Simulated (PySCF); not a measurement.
# Substituent effects on chemical shifts

Parent skeleton `[CH:1]1=[N:2][CH2:3][CH2:4][CH2:5]1`; one hydrogen on atom 5 is replaced by X. Hydrogens on one atom are averaged.

Computed data (PySCF 2.14.0 with density-fitted response routines): GIAO PBE0/pcSseg-1 shieldings, GFN2-xTB geometry. A single conformation, gas phase, rapidly exchanging positions averaged, relativity neglected.

Referencing at the same level of theory: ¹³C (186.93 ppm), ¹H (31.72 ppm) against TMS; ¹⁵N (267.73 ppm) against NH3.

Parent (X = H): C1 168.7, N2 386.9, C3 66.3, C4 21.3, C5 40.1, H(C1) 7.38, H(C3) 4.29, H(C4) 1.76, H(C5) 2.56 ppm. Effects are Δδ = δ(X) − δ(H), positive for deshielding.

Question: Order these by the shift of C4, most shielded first.
A. X = F
B. X = CH=NH
C. X = isopropenyl

Answer: B (+5.5 ppm), A (+11.2 ppm), C (+13.9 ppm).

Experimental scales use liquid or dissolved standards, which lie at an offset from isolated NH3 (liquid NH3: subtract about 20 ppm). Unscaled 15N shifts of sp2 nitrogen come out 20 to 40 ppm too high even then.

Run times: 4 timed runs behind this (PBE0/pcSseg-1 NMR shielding; inputs of 12 to 19 atoms) took 6.8 to 28 s of wall time each, on one thread of Arm Neoverse V2 (where recorded). Some hosts were shared, so the times are rough.
